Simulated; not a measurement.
All-electron atom: Mo I in [Kr] 4d5 5s1. Method: scalar-relativistic Kohn-Sham, PBE, spin-unpolarised, spherical densities, finite nucleus; Fermi nuclear charge, rms radius 4.4091 fm; computed with a radial shooting solver on a logarithmic mesh with Libxc functionals.

Unscreened Slater integrals over Kohn-Sham orbitals (eV). Empty in this configuration: 5p.

integral,value
"F0(4d,4d)",12.578
"F2(4d,4d)",5.9962
"F4(4d,4d)",3.8256
"F0(4d,5s)",8.2318
"G2(4d,5s)",1.9340
"F0(4d,4p)",15.169
"F2(4d,4p)",6.9422
"G1(4d,4p)",8.4184
"G3(4d,4p)",5.0745
"F0(4d,4s)",15.647
"G2(4d,4s)",5.8442
"F0(4d,5p)",5.9170
"F2(4d,5p)",1.5591
"G1(4d,5p)",0.93865
"G3(4d,5p)",0.65570
"F0(5s,5s)",6.8465
"F0(5s,4p)",8.7763
"G1(5s,4p)",0.50374
"F0(5s,4s)",8.8532
"G0(5s,4s)",0.31422
"F0(5s,5p)",5.3830
"G1(5s,5p)",3.0688
"F0(4p,4p)",19.811
"F2(4p,4p)",10.386
"F0(4p,4s)",20.853
"G1(4p,4s)",14.097
"F0(4p,5p)",6.1147
"F2(4p,5p)",0.89248
"G0(4p,5p)",0.15357
"G2(4p,5p)",0.19053
"F0(4s,4s)",22.097
"F0(4s,5p)",6.1448
"G1(4s,5p)",0.21594
"F0(5p,5p)",4.5933
"F2(5p,5p)",2.3353

Derived for the open shells (J is the average intra-shell exchange parameter used in DFT+U). 4d: Racah B = F2/49 - 5 F4/441 = 0.07900 eV, C = 35 F4/441 = 0.3036 eV, C/B = 3.84, F4/F2 = 0.638, J = (F2 + F4)/14 = 0.7016 eV.

Run time: the run behind this took 0.16 s of wall time on one thread (processor not recorded).
